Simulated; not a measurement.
Reactions of C2H7FOSi2, SMILES `C=C[SiH](F)O[SiH3]`.

Gas-phase electronic energies from the program, PBE0-D4/def2-TZVP geometries. CCSD(T)/CBS adds triple-zeta CCSD(T) − MP2 to the extrapolated MP2 energy (def2 sets, frozen cores). This one scheme is used for every species, atoms too. Functionals use def2-TZVPP. B3LYP here is the variant with VWN-RPA as its local correlation; programs differ in this. No spin–orbit coupling; open shells (•) take unrestricted orbitals. Spin–orbit coupling would lower the free atoms: a little for C, F, O, Si. Bonds to Br are less sure, by a few kJ/mol each and by 10 to 20 or more in all where they break to atoms, as the def2 sets lack core-valence functions. Scalar relativity is left out up to krypton. One conformer a species, not always the lowest.

| reaction | B3LYP-D4 (kJ/mol) | PBE-D4 (kJ/mol) | B2PLYP (kJ/mol) | CCSD(T)/CBS(def2) (kJ/mol) |
| --- | --- | --- | --- | --- |
| `C=C[SiH](F)O[SiH3]` + `N[SiH2]F` → `C=C[SiH](F)N[SiH2]F` + `O[SiH3]` | 57 | 48 | 59 | 55 |
| `C=C[SiH](F)O[SiH3]` + H₂ → `F[SiH2]O[SiH3]` + `C=C` | -7 | -3 | -15 | -8 |
| `C=C[SiH](F)O[SiH3]` → 2 C• + F• + 7 H• + O• + 2 Si• | 5061 | 5096 | 5020 | 5086 |
| `C=C[SiH](F)O[SiH3]` + `N[SiH3]` → `C=C[SiH2]N` + `F[SiH2]O[SiH3]` | 7 | 6 | 5 | 5 |
| `C=C[SiH](F)O[SiH3]` + CH₄ → `C=C[SiH](C)O[SiH3]` + H–F | 161 | 147 | 167 | 155 |
| `C=C[SiH](F)O[SiH3]` + HBr → `C=C[SiH](F)Br` + `O[SiH3]` | 35 | 19 | 32 | 30 |
| `C=C[SiH](F)O[SiH3]` + H–F → `C=C[SiH](F)F` + `O[SiH3]` | -20 | -24 | -26 | -18 |

Largest T1 diagnostic: 0.012, for `C=C[SiH](F)F`.

Wall times of runs on species here (2 to 16 atoms): PBE-D4/def2-TZVPP single point (15 runs), 0.1 to 7 s each on 2 to 4 threads, plus one NVIDIA H100 GPU for 3 of the runs; PBE0-D4/def2-TZVP vibrational analysis (14 runs), 0.15 s to 7.6 min each on 2 to 4 threads, plus one NVIDIA H100 GPU for 3 of the runs. They ran on AMD EPYC 7R13 or Arm Neoverse V2 (where recorded). Some hosts and some GPUs were shared with other jobs. The program was a development build.
